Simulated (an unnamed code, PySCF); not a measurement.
Reaction (SMILES): CO[Si](Br)(Br)OC + 6 [H][H] (H2) → 2 Br (HBr) + 2 C (CH4) + 2 O (H2O) + [SiH4] (SiH4)
Each molecule is optimised on its own at B3LYP-D3(BJ)/def2-TZVP (unnamed code), one conformer each, not searched for the lowest. Frequencies are from the unnamed code or PySCF.
Geometry of the first species:
```
Si
O 1 1.6110
C 2 1.4279 1 125.67
H 3 1.0881 2 107.30 1 -179.28
H 3 1.0912 4 109.48 2 120.08
H 3 1.0918 4 109.32 5 119.93
O 1 1.6175 2 109.89 3 -60.04
C 7 1.4245 1 126.95 2 178.59
H 8 1.0882 7 107.48 1 -179.37
H 8 1.0918 9 109.40 7 -120.20
H 8 1.0918 9 109.31 10 -119.74
Br 1 2.2107 2 107.54 3 178.86
Br 1 2.2334 2 110.63 3 59.93
```

Wanted: energy of full hydrogenation (enthalpy at 298 K, with B3LYP-D3(BJ) rigid-rotor harmonic-oscillator terms), in kcal/mol. Correlated levels leave the core frozen unless marked. No spin-orbit coupling. The frozen core is the preceding noble-gas configuration, with the filled d and f shells of earlier blocks. No relativistic terms. Basis-set limits of correlation are two-point, X^-3; Hartree-Fock from the larger set.

CCSD(T)/CBS(def2-TZVPP,def2-QZVPP) (unnamed code) gives 32.4 kcal/mol.

**Question.** Another calculation gave 20.2 kcal/mol. Which level was it?
(A) revPBE/def2-TZVPD (unnamed code)
(B) SVWN5/def2-TZVPD (unnamed code)
(C) LC-wPBE/def2-TZVPD (unnamed code)
(D) r2SCANh/def2-TZVPD (unnamed code)

**Answer.** A, revPBE/def2-TZVPD (unnamed code). The others give 34.5 (r2SCANh), 30.6 (SVWN5), 23.3 (LC-wPBE) kcal/mol.
